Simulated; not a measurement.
Q: These are the eigenvalues of the occupied orbitals of an atom or ion with whole-number occupations (hartree). Method: scalar-relativistic Kohn-Sham, LB94 model potential, spin-polarised, spherical densities, finite nucleus; Fermi nuclear charge, rms radius of each element as measured or else 0.836 A^(1/3) + 0.57 fm; computed with a radial shooting solver on a logarithmic mesh with Libxc functionals.

orbital  eigenvalue
1s down   -4856.754
1s up     -4856.738
2s down   -1105.345
2s up     -1105.330
2p down   -949.8364
2p up     -949.8228
3s up     -428.2109
3s down   -427.5053
3p up     -384.0724
3p down   -383.3920
3d up     -353.2627

Which element is it, and in what charge state? The configuration may be excited. Open shells, if any, are filled with parallel spins first.

A: Z = 95, americium, charge +75: Am75+ in [Ar] 3d2. The list shows which subshells hold electrons but not how many an open one holds; the 1s level, -4856.8 hartree, gives Z - s = 98.6 by -(Z - s)^2/2, which with screening and relativity narrows Z to a few neighbours, and the depths of the outer levels then fix element, charge and occupations together.

Cost: the calculation behind this took 0.19 s on one thread (processor not recorded).
